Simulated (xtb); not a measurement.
xtb input (GFN2-xTB):

```bash
xtb mol.xyz --gfn 2 --ohess tight --chrg -1 --uhf 0
```
mol.xyz:
```
8

C      1.41135235    -0.43382602     0.16560299
B      0.03903793    -0.01231584    -0.01484494
O     -1.11949378    -0.83111829    -0.03057984
O     -0.40807539     1.34323184    -0.14895367
H      1.70376793    -1.52910661     0.28789377
H      2.24753355     0.24457609     0.21422972
H     -0.81909815    -1.77318458     0.03276265
H      0.40780128     1.85254477    -0.07951712
```

Output:

```
           -------------------------------------------------
          |                Calculation Setup                |
           -------------------------------------------------

           -------------------------------------------------
          |                 G F N 2 - x T B                 |
           -------------------------------------------------

        Reference                      10.1021/acs.jctc.8b01176
      * Hamiltonian:
        H0-scaling (s, p, d)           1.850000    2.230000    2.230000
        zeta-weighting                 0.500000
      * Dispersion:
        s8                             2.700000
        a1                             0.520000
        a2                             5.000000
        s9                             5.000000
      * Repulsion:
        kExp                           1.500000    1.000000
        rExp                           1.000000
      * Coulomb:
        alpha                          2.000000
        third order                    shell-resolved
        anisotropic                    true
        a3                             3.000000
        a5                             4.000000
        cn-shift                       1.200000
        cn-exp                         4.000000
        max-rad                        5.000000

          ...................................................
          :                      SETUP                      :
          :.................................................:
          :  # basis functions                  20          :
          :  # atomic orbitals                  20          :
          :  # shells                           12          :
          :  # electrons                        24          :
          :  max. iterations                   250          :
          :  Hamiltonian                  GFN2-xTB          :
          :  restarted?                      false          :
          :  GBSA solvation                  false          :
          :  PC potential                    false          :
          :  electronic temp.          300.0000000     K    :
          :  accuracy                    1.0000000          :
          :  -> integral cutoff          0.2500000E+02      :
          :  -> integral neglect         0.1000000E-07      :
          :  -> SCF convergence          0.1000000E-05 Eh   :
          :  -> wf. convergence          0.1000000E-03 e    :
          :  Broyden damping             0.4000000          :
          :  net charge                         -1          :
          :  unpaired electrons                  0          :
          ...................................................

 iter      E             dE          RMSdq      gap      omega  full diag
   1    -13.5351303 -0.135351E+02  0.828E+00    8.69       0.0  T
   2    -13.7251973 -0.190067E+00  0.735E+00    4.88       1.0  T
   3    -13.8268677 -0.101670E+00  0.357E+00    6.06       1.0  T
   4    -13.8268716 -0.387968E-05  0.123E+00    5.52       1.0  T
   5    -13.8383942 -0.115227E-01  0.317E-01    5.92       1.0  T
   6    -13.8385619 -0.167727E-03  0.115E-01    5.86       1.0  T
[...]
  moments of inertia/u·Å² :        0.5490422E+02   0.5552489E+02   0.1104291E+03
rotational constants/cm⁻¹ :        0.3070371E+00   0.3036050E+00   0.1526557E+00

 * 7 selected distances

     #   Z          #   Z                                           value/Å
     1   6 C        2   5 B                                       1.4435643
     2   5 B        3   8 O                                       1.4583760
     2   5 B        4   8 O                                       1.4585686 (max)
     1   6 C        5   1 H                                       1.0934284
     1   6 C        6   1 H                                       1.0934278
     3   8 O        7   1 H                                       0.9552876 (min)
     4   8 O        8   1 H                                       0.9553107

 * 4 distinct bonds (by element types)

   Z      Z             #   av. dist./Å        max./Å        min./Å
   1 H    6 C           2     1.0934281     1.0934284     1.0934278
   5 B    6 C           1     1.4435643     1.4435643     1.4435643
   1 H    8 O           2     0.9552992     0.9553107     0.9552876
   5 B    8 O           2     1.4584723     1.4585686     1.4583760
Molecule has the following symmetry elements: (C2) 2*(sigma)
It seems to be the C2v point group

           -------------------------------------------------
          |               Frequency Printout                |
           -------------------------------------------------
 projected vibrational frequencies (cm⁻¹)
eigval :       -0.00    -0.00    -0.00     0.00     0.00     0.00
eigval :      328.94   354.99   362.27   373.54   497.26   579.06
eigval :      592.17   708.05   808.13   906.29  1030.89  1103.43
eigval :     1412.70  1556.16  2871.32  2893.02  3668.31  3672.59
 reduced masses (amu)
   1: 13.53   2: 13.24   3: 10.60   4: 14.03   5: 14.15   6: 11.45   7:  8.97   8: 13.21
   9:  2.96  10:  2.54  11:  9.90  12:  1.54  13:  3.80  14: 12.95  15:  7.85  16:  5.97
  17:  3.37  18:  6.50  19:  6.71  20:  6.00  21:  2.00  22:  1.54  23:  1.89  24:  1.87
 IR intensities (km·mol⁻¹)
   1:  3.74   2:  9.37   3:  1.85   4: 11.56   5: 11.81   6: 11.95   7: 21.07   8:  7.88
   9:  0.16  10:110.33  11:255.74  12:  0.01  13:  1.34  14: 43.08  15: 69.24  16:289.25
  17:106.36  18: 76.53  19:501.75  20: 93.04  21:427.42  22:184.84  23: 23.41  24:  0.37
 Raman intensities (Ä⁴*amu⁻¹)
   1:  0.00   2:  0.00   3:  0.00   4:  0.00   5:  0.00   6:  0.00   7:  0.00   8:  0.00
   9:  0.00  10:  0.00  11:  0.00  12:  0.00  13:  0.00  14:  0.00  15:  0.00  16:  0.00
  17:  0.00  18:  0.00  19:  0.00  20:  0.00  21:  0.00  22:  0.00  23:  0.00  24:  0.00
 output can be read by thermo (or use thermo option).
 writing <g98.out> molden fake output.
 recommended (thermochemical) frequency scaling factor: 1.0
           -------------------------------------------------
          |             Thermodynamic Functions             |
           -------------------------------------------------

c2v symmetry found (for desy threshold:  0.10E+00) used in thermo

          ...................................................
          :                      SETUP                      :
          :.................................................:
          :  # frequencies                          18      :
          :  # imaginary freq.                       0      :
          :  linear?                             false      :
          :  only rotor calc.                    false      :
          :  symmetry                              c2v      :
          :  rotational number                       2      :
          :  scaling factor                  1.0000000      :
          :  rotor cutoff                   50.0000000 cm⁻¹ :
          :  imag. cutoff                  -20.0000000 cm⁻¹ :
          :.................................................:

    mode    ω/cm⁻¹     T·S(HO)/kcal·mol⁻¹    T·S(FR)/kcal·mol⁻¹   T·S(vib)
   ------------------------------------------------------------------------
   ------------------------------------------------------------------------

   temp. (K)  partition function   enthalpy   heat capacity  entropy
                                   cal/mol     cal/K/mol   cal/K/mol   J/K/mol
 298.15  VIB   2.99                 1439.406     12.368      7.007
         ROT  0.222E+05              888.752      2.981     22.866
         INT  0.663E+05             2328.159     15.349     29.873
         TR   0.437E+27             1481.254      4.968     38.120
         TOT                        3809.4125    20.3167    67.9935   284.4847

       T/K    H(0)-H(T)+PV         H(T)/Eh          T*S/Eh         G(T)/Eh
   ------------------------------------------------------------------------
    298.15    0.607069E-02    0.601068E-01    0.323059E-01    0.278009E-01
   ------------------------------------------------------------------------

         :::::::::::::::::::::::::::::::::::::::::::::::::::::
         ::                  THERMODYNAMIC                  ::
         :::::::::::::::::::::::::::::::::::::::::::::::::::::
         :: total free energy         -13.711800125458 Eh   ::
         ::.................................................::
         :: total energy              -13.739601007812 Eh   ::
         :: zero point energy           0.054036093379 Eh   ::
         :: G(RRHO) w/o ZPVE           -0.026235211025 Eh   ::
Note: The following floating-point exceptions are signalling: IEEE_UNDERFLOW_FLAG IEEE_DENORMAL
normal termination of xtb
         :: G(RRHO) contrib.            0.027800882354 Eh   ::
         :::::::::::::::::::::::::::::::::::::::::::::::::::::

optimized geometry written to: xtbopt.xyz

           -------------------------------------------------
          | TOTAL ENERGY              -13.739601007812 Eh   |
          | TOTAL ENTHALPY            -13.679494229269 Eh   |
          | TOTAL FREE ENERGY         -13.711800125458 Eh   |
          | GRADIENT NORM               0.000106142589 Eh/α |
          | HOMO-LUMO GAP               5.756349262127 eV   |
           -------------------------------------------------

------------------------------------------------------------------------
------------------------------------------------------------------------
 total:
 SCF:
 ANC optimizer:
 analytical hessian:
```

It need not be the lowest isomer of its formula. Whether it binds its extra electron was not tested at this geometry.
